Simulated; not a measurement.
Values are calculated unless marked as measured or tabulated.
Ga IV, configuration [Ar] 3d10. Code: a radial shooting solver on a logarithmic mesh with Libxc functionals. Model: Dirac Kohn-Sham, PBE, spin-unpolarised, spherical densities, finite nucleus; Fermi nuclear charge, rms radius 3.9973 fm.

Unscreened Slater integrals over Kohn-Sham orbitals (hartree). Large and small components are both included.

| integral | value |
|---|---|
| F0(3d5/2,3d5/2) | 1.1748 |
| F2(3d5/2,3d5/2) | 0.54330 |
| F4(3d5/2,3d5/2) | 0.33793 |
| F0(3d5/2,3d3/2) | 1.1787 |
| F2(3d5/2,3d3/2) | 0.54507 |
| G2(3d5/2,3d3/2) | 0.54436 |
| G4(3d5/2,3d3/2) | 0.33861 |
| F0(3d5/2,3p3/2) | 1.2414 |
| F2(3d5/2,3p3/2) | 0.58567 |
| G1(3d5/2,3p3/2) | 0.72071 |
| G3(3d5/2,3p3/2) | 0.43850 |
| F0(3d5/2,3p1/2) | 1.2507 |
| G3(3d5/2,3p1/2) | 0.44179 |
| F0(3d3/2,3d3/2) | 1.1826 |
| F2(3d3/2,3d3/2) | 0.54687 |
| F0(3d3/2,3p3/2) | 1.2456 |
| F2(3d3/2,3p3/2) | 0.58759 |
| G1(3d3/2,3p3/2) | 0.72237 |
| G3(3d3/2,3p3/2) | 0.43962 |
| F0(3d3/2,3p1/2) | 1.2550 |
| G1(3d3/2,3p1/2) | 0.72967 |
| F0(3p3/2,3p3/2) | 1.3253 |
| F2(3p3/2,3p3/2) | 0.66136 |
| F0(3p3/2,3p1/2) | 1.3357 |
| G2(3p3/2,3p1/2) | 0.66558 |
| F0(3p1/2,3p1/2) | 1.3464 |

Timing: the calculation behind this took 0.1 s of wall time on one thread (processor not recorded).
